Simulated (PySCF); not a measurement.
C₄H₁₁O₂, charge +1, singlet, geometry from GFN2-xTB. Base run: B3LYP/STO-3G (PySCF).

Input for PySCF:
```python
from pyscf import gto, scf, dft

mol = gto.Mole()
mol.atom = '''
    C    -2.15155968   -1.05435310   -0.18700047
    O    -1.03706568   -0.60282853    0.56491278
    C    -0.74096859    0.75977972    0.44396047
    C     0.32326333    1.03534935   -0.63017207
    O     1.64623900    0.69231972   -0.08650531
    C     1.87356508   -0.73366169    0.08883428
    H    -3.06051875   -0.52494889    0.10758144
    H    -2.25908821   -2.11062448    0.04540578
    H    -1.99283928   -0.93152040   -1.26253072
    H    -0.35610810    1.09864137    1.41167953
    H    -1.63596451    1.34445172    0.20391310
    H     0.35300515    2.09951916   -0.86576621
    H     0.13060297    0.44812033   -1.53217384
    H     2.34477065    1.05032971   -0.67154185
    H     2.80548219   -0.85117473    0.63889335
    H     1.04210989   -1.13125798    0.67311258
    H     1.92936068   -1.25015116   -0.86956641
'''
mol.basis = 'sto-3g'
mol.charge = 1
mol.verbose = 4
mol.build()

mf = dft.RKS(mol)
mf.xc = 'b3lyp'
mf.kernel()
mo_i, mo_e, stable_i, stable_e = mf.stability(internal=True, external=True, return_status=True, nroots=6, tol=1e-6)
print('internally stable:', stable_i, ' externally stable:', stable_e)
if not stable_e:
    umf = mf.to_uhf() if not hasattr(mf, 'xc') else mf.to_uks()
    umf.scf_summary = {}
    umf.kernel(umf.make_rdm1(mo_e, umf.mo_occ))
mf.analyze()
```

The bond that is stretched is that between atoms 13 and 4. It is a C–H bond. A test that says stable can miss a lower solution. At × 1.8 and × 2.2 the run that was to follow the instability fell back to the restricted solution (same energy, <S^2> of 0), so the lower unrestricted solution was not found there; only at × 3.0 was one reached.

Each row names what was changed in the base input (with any setting that the change needs).

```
change       ΔE vs base (kcal/mol)  <S^2>  E after following the instability (Eh)  <S^2> there  HOMO-LUMO gap (eV)   stability test says
-----------  ---------------------  -----  --------------------------------------  -----------  ------------------  --------------------
base                         0.000  0.000                                       -            -                6.55                stable
bond × 1.25                  19.01  0.000                                       -            -                6.61                stable
bond × 1.5                   56.60  0.000                                       -            -                5.31                stable
bond × 1.8                   100.7  0.000                              -305.10512         0.00                3.13  external instability
bond × 2.2                   145.2  0.000                              -305.03423         0.00                1.67  external instability
bond × 3.0                   187.1  0.000                              -305.04986         0.99                1.04  external instability
```

Where a bond breaks into two radicals, a solution with restricted orbitals usually stops being the lowest and lies too high; an unrestricted one lies lower at the price of spin contamination, which <S^2> shows.
